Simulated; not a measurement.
V+, 22 electrons, occupied as [Ne] 3s1 3p6 3d5 (not the ground configuration). Method: non-relativistic Kohn-Sham, PBE, spin-polarised, spherical densities, point nucleus; open shells are filled with parallel spins first; computed with a radial shooting solver on a logarithmic mesh with Libxc functionals.

Unscreened Slater integrals over Kohn-Sham orbitals (hartree). They are taken over the spin-up orbitals.

integral,value
"F0(3d,3d)",0.66268
"F2(3d,3d)",0.29754
"F4(3d,3d)",0.18343
"F0(3d,3p)",0.75544
"F2(3d,3p)",0.34782
"G1(3d,3p)",0.43267
"G3(3d,3p)",0.25883
"F0(3d,3s)",0.77486
"G2(3d,3s)",0.32419
"F0(3d,2p)",0.95332
"F2(3d,2p)",0.15648
"G1(3d,2p)",0.10794
"G3(3d,2p)",0.061088
"F0(3p,3p)",0.88416
"F2(3p,3p)",0.44247
"F0(3p,3s)",0.91089
"G1(3p,3s)",0.60434
"F0(3p,2p)",1.2050
"F2(3p,2p)",0.23152
"G0(3p,2p)",0.090273
"G2(3p,2p)",0.093771
"F0(3s,3s)",0.94035
"F0(3s,2p)",1.2529
"G1(3s,2p)",0.10085
"F0(2p,2p)",3.3227
"F2(2p,2p)",1.5613

Derived for the open shells (J is the average intra-shell exchange parameter used in DFT+U). 3d: Racah B = F2/49 - 5 F4/441 = 0.003992 hartree, C = 35 F4/441 = 0.01456 hartree, C/B = 3.65, F4/F2 = 0.616, J = (F2 + F4)/14 = 0.03435 hartree.

Run time: the run behind this took 0.16 s (wall time) on one thread (processor not recorded).
